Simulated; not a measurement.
**Reading a saddle point**

A first-order saddle point of SiNH$_{3}$BrCl, singlet, PBE0-D4/def2-TZVP, with one imaginary mode of 139i cm⁻¹:

```json
{"atom": "Si1", "x (Å)": "-0.8221", "y (Å)": "-0.4952", "z (Å)": "0.2813"}
{"atom": "Br2", "x (Å)": "1.8095", "y (Å)": "0.5162", "z (Å)": "-1.9588"}
{"atom": "N3", "x (Å)": "0.3745", "y (Å)": "0.5311", "z (Å)": "0.6290"}
{"atom": "H4", "x (Å)": "1.1424", "y (Å)": "0.5948", "z (Å)": "-0.2067"}
{"atom": "H5", "x (Å)": "-2.1903", "y (Å)": "-0.3392", "z (Å)": "0.7949"}
{"atom": "Cl6", "x (Å)": "-0.5642", "y (Å)": "-2.1643", "z (Å)": "-0.7384"}
{"atom": "H7", "x (Å)": "0.2501", "y (Å)": "1.3566", "z (Å)": "1.1988"}
```

Computed with an electronic-structure code (basis: def2-TZVPP and def2-QZVPP); correlated methods freeze the cores. Filled d shells of the heavier atoms are correlated. The def2 sets are not built for correlating such inner shells, so the correlated values are less sure here. Extrapolation: Hartree–Fock as exp(−7.88 √X), correlation as X^−2.97.

Q: Which contacts change along the imaginary mode, and what lies on either side? (A judgement: the text doesn't fix the answer.)

A: The calculation gives: The step is SiNH₃BrCl ([NH2][SiH]([Cl])[Br]) → SiNH₂Cl ([NH][SiH][Cl]) + HBr, with the molecules in contact on both sides. Shortening one way: Br2–H4; lengthening the same way: Si1–Br2, N3–H4.
```csv
pair,one side (Å),saddle (Å),other side (Å)
Br2–H4,3.27,1.88,1.70
Si1–Br2,2.21,3.60,3.98
N3–H4,1.01,1.14,1.26
```

Q: Which side is lower, and how far does the saddle lie above each? (To be estimated.)

A: The calculation gives: The side with Si1–Br2, N3–H4 short is lower by 73.11 kcal/mol; the saddle lies 73.91 kcal/mol above it and 0.80 kcal/mol above the other (CCSD(T) at an estimated basis limit (MP2 extrapolated from triple and quadruple zeta, plus CCSD(T) − MP2 in triple zeta); electronic energies).

No T1 diagnostic of these runs exceeds 0.014.

Labels in which every atom is bracketed show which atoms are joined, not bond orders.

For scale, one of the runs: CCSD(T)/def2-TZVPP, 205 basis functions, launched by `dft run in.yaml --threads 4 --pin off --events-out ev --progress --plain --max-ram 9574MiB`. Hardware: 4 CPU threads of an Arm Neoverse V2, shared host. Wall time 81 s; peak host memory 2.6 GiB.
